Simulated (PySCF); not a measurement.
PBE against B3LYP for molecules with a metal or metalloid centre: HOMO–LUMO gap of the Kohn–Sham levels.

Values in eV, from PySCF. Where two bases are given, the first is that of PBE. B3LYP is a level with its own limits.

```tsv
system	basis	PBE	B3LYP	PBE − B3LYP
Zn(H)(Cl) singlet	def2-TZVP	6.09	7.67	-1.58
Si(H)2(Me)(iPr) singlet	def2-SVP	7.27	8.93	-1.66
Bi(Br)2(Me) singlet	def2-TZVP	3.33	4.68	-1.35
Sn(OH)3(SiMe3) singlet	def2-SVP	4.35	6.16	-1.81
B(OMe)2(OEt) singlet	def2-SVP	6.63	8.47	-1.84
Si(H)(Cl)(OH)2 singlet	def2-TZVP	7.34	9.13	-1.78
Ge(GeH3)(Me)3 singlet	def2-SVP	6.65	8.12	-1.47
Ga(OMe)2(SeH) singlet	def2-TZVP	4.27	5.87	-1.60
Si(Cl)2(Me)(Vi) singlet	def2-TZVP	5.17	6.87	-1.70
C[SiH2]C#C[SiH2]C singlet	def2-TZVP	5.37	6.99	-1.63
Cd(OH)(NH2) singlet	def2-TZVP	3.89	5.51	-1.63
Ge(Me)(Vi)(OMe)2 singlet	def2-SVP	4.42	6.48	-2.06
Si(OH)2(OMe)(SiH3) singlet	def2-TZVP	5.79	7.55	-1.76
Si(Cl)(Br)(Me)2 singlet	def2-TZVP	6.29	8.03	-1.74
Sn(Cl)(SeH)3 singlet	def2-TZVP	2.70	4.09	-1.40
Be(F)(Me) singlet	def2-TZVP	6.82	8.28	-1.46
B(H)(Et)(Vi) singlet	def2-TZVP	4.23	5.94	-1.71
B(H)(Me)(OSiH3) singlet	def2-TZVP	5.71	7.75	-2.04
[CH3][Al]([CH3])/[CH]=C/[SiH](F)F singlet	def2-SVP	3.78	5.54	-1.76
CSC[SiH2]B(O)O singlet	def2-TZVP	4.26	5.95	-1.69
B[SiH2][SiH2]B(O)O singlet	def2-TZVP	3.31	4.92	-1.61
Bc1ccc([SiH3])s1 singlet	def2-TZVP	3.44	4.80	-1.36
COC[SiH2]c1ccco1 singlet	def2-SVP	4.64	6.17	-1.53
O[SiH2][SiH2]c1cccs1 singlet	def2-TZVP	4.27	5.71	-1.44
```

The mean difference from B3LYP is -1.65 eV (median -1.64) and the mean absolute one 1.65 eV (median 1.64); PBE lies above in 0 and below in 24 of 24 cases. It is closest for Bi(Br)2(Me) singlet (-1.35), Bc1ccc([SiH3])s1 singlet (-1.36), Sn(Cl)(SeH)3 singlet (-1.40) and furthest off for Ge(Me)(Vi)(OMe)2 singlet (-2.06), B(H)(Me)(OSiH3) singlet (-2.04), B(OMe)2(OEt) singlet (-1.84).
